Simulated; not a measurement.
Reactions of `N[SiH2][CH2][GeH3]`.

Computed with an electronic-structure code on PBE0-D4/def2-TZVP structures; ΔE is electronic, products minus reactants. CBS: MP2 limit from def2 TZ/QZ plus the TZ coupled-cluster correction, frozen cores. This one scheme is used for every species. For Ga, Ge, Se outer-core shells are correlated without core-valence functions, which leaves a few kJ/mol of doubt a bond. Scalar relativity is left out up to krypton. One conformer a species, not always the lowest.

(1) Order these by ΔE at CCSD(T)/CBS, lowest first. (Estimate.)
A. `N[SiH2][CH2][GeH3]` + HCl → `[Cl][GeH3]` + `C[SiH2]N`
B. `N[SiH2][CH2][GeH3]` + silanol → `N[SiH2]O[SiH3]` + `[CH3][GeH3]`
C. `N[SiH2][CH2][GeH3]` + `CB(C)C[SiH3]` → `CB(C)[SiH2]N` + `[SiH3]C[CH2][GeH3]`
D. `N[SiH2][CH2][GeH3]` + `C[SiH](O)S` → `O[SiH](S)[GeH3]` + `CC[SiH2]N`
E. `N[SiH2][CH2][GeH3]` + `[F][Ga]([SiH3])[Cl]` → `N[SiH2][Ga]([F])[SiH3]` + `Cl[CH2][GeH3]`
F. `N[SiH2][CH2][GeH3]` + `O=C(O)[SiH2][SeH]` → `N[SiH2][SiH2][SeH]` + `O=C(O)[CH2][GeH3]`
G. `N[SiH2][CH2][GeH3]` + `OBF` → `O[SiH2][CH2][GeH3]` + `NBF`
H. `N[SiH2][CH2][GeH3]` + `C[SiH2]O[SiH3]` → `N[SiH2]O[SiH3]` + `C[SiH2][CH2][GeH3]`

Largest T1 diagnostic: 0.014, for `N[SiH2][Ga]([F])[SiH3]`.

Answers

(1) B (-28.9 kcal/mol), A (-17.5 kcal/mol), G (-6.3 kcal/mol), H (-3.1 kcal/mol), F (+0.6 kcal/mol), D (+12.2 kcal/mol), C (+27.5 kcal/mol), E (+48.6 kcal/mol).

Wall times of runs on species here (2 to 16 atoms): PBE0-D4/def2-TZVP relaxation (24 runs), 0.65 s to 2.8 min each on 2 to 4 threads, plus one NVIDIA H100 GPU for 3 of the runs; PBE0-D4/def2-TZVP vibrational analysis (16 runs), 1.5 s to 6.1 min each on 2 to 4 threads. They ran on various AMD EPYC and Arm Neoverse processors (where recorded). Some hosts and some GPUs were shared with other jobs. The program was a development build.
